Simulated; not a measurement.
The numbers below are computed, except where a source is named.
Hs4+, configuration [Rn] 5f14 6d4.

Level of theory: scalar-relativistic Kohn-Sham, SOGGA, spin-polarised, spherical densities, point nucleus; open shells are filled with parallel spins first (spin-orbit coupling, left out, can overturn this in heavy ions) (a radial shooting solver on a logarithmic mesh with Libxc functionals).

Energy parts (Ry):
total: -85222.0679
kinetic: 110893.9054
electron-nucleus: -225211.8696
Hartree: 30348.1703
exchange-correlation: -1252.2740

Orbitals (lengths in bohr, moments of r in powers of bohr):
| orbital | occ. | eigenvalue (Ry) | <1/r> |
|---|---|---|---|
| 1s down | 1 | -12873.23 | 173.8 |
| 1s up | 1 | -12873.23 | 173.8 |
| 2s up | 1 | -2577.007 | 40.91 |
| 2s down | 1 | -2576.997 | 40.91 |
| 2p up | 3 | -1974.342 | 29.84 |
| 2p down | 3 | -1974.333 | 29.84 |
| 3s up | 1 | -685.1375 | 14.65 |
| 3s down | 1 | -685.1338 | 14.65 |
| 3p up | 3 | -523.7496 | 11.65 |
| 3p down | 3 | -523.7459 | 11.65 |
| 3d up | 5 | -420.4462 | 10.55 |
| 3d down | 5 | -420.4395 | 10.55 |
| 4s up | 1 | -193.4627 | 6.401 |
| 4s down | 1 | -193.4548 | 6.401 |
| 4p up | 3 | -141.2851 | 5.266 |
| 4p down | 3 | -141.2778 | 5.266 |
| 4d up | 5 | -101.9418 | 4.726 |
| 4d down | 5 | -101.9332 | 4.726 |
| 4f up | 7 | -64.27882 | 4.375 |
| 4f down | 7 | -64.27070 | 4.375 |
| 5s up | 1 | -50.36774 | 3.009 |
| 5s down | 1 | -50.34923 | 3.009 |
| 5p up | 3 | -33.23507 | 2.478 |
| 5p down | 3 | -33.21883 | 2.478 |
| 5d up | 5 | -19.18918 | 2.104 |
| 5d down | 5 | -19.17249 | 2.105 |
| 6s up | 1 | -10.94882 | 1.326 |
| 6s down | 1 | -10.86137 | 1.336 |
| 6p up | 3 | -6.63849 | 1.019 |
| 6p down | 3 | -6.46834 | 1.032 |
| 5f up | 7 | -6.32038 | 1.627 |
| 5f down | 7 | -6.27848 | 1.636 |
| 6d up | 4 | -3.34235 | 0.7224 |
| 7s up | 0 | -3.21454 | 0.5645 |
| 6d down | 0 | -3.10363 | 0.7264 |
| 7s down | 0 | -2.99053 | 0.5545 |
| 7p up | 0 | -2.23290 | 0.4393 |

The highest occupied level is 6d up at -45.475 eV. Summed over all electrons, <r^2> = 47.72 bohr^2, which gives a Langevin (diamagnetic) susceptibility term of -37.8 x 10^-6 cm^3/mol.

Time and hardware: the calculation behind this took 0.56 s of wall time on one thread of Arm Neoverse N1. The host was shared with other jobs, which can slow a run.
